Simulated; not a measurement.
Input:
A basis named .json is the Basis Set Exchange file of that set.

Input:
```yaml
crystal:
  periodic: [false, false, false]
  atoms:
    - {symbol: Sn, position_ang: [-0.23674923, -0.10617803, -0.19253129]}
    - {symbol: O, position_ang: [1.32786693, 0.48413179, 1.06256318]}
    - {symbol: H, position_ang: [1.21452635, 1.43584692, 1.12605885]}
basis:
  gaussian:
    orbitals: def2-TZVPPD.json
    fitting: {mean_field: def2-universal-jkfit, correlation: def2-TZVPPD-RIFIT.json}
total_charge: -1
magnetization: {spin_polarized: false}
correlation: {method: mp2, electrons: outside_noble_gas}
```

**Question.** Which total energy does the run end on?

**Answer.** -289.16097 Eh (RI-MP2/def2-TZVPPD), for the closed-shell singlet of SnOH⁻. The restricted Hartree–Fock reference is unstable: unrestricted orbitals would lower it, so this singlet need not be the ground state. The basis has 113 functions.
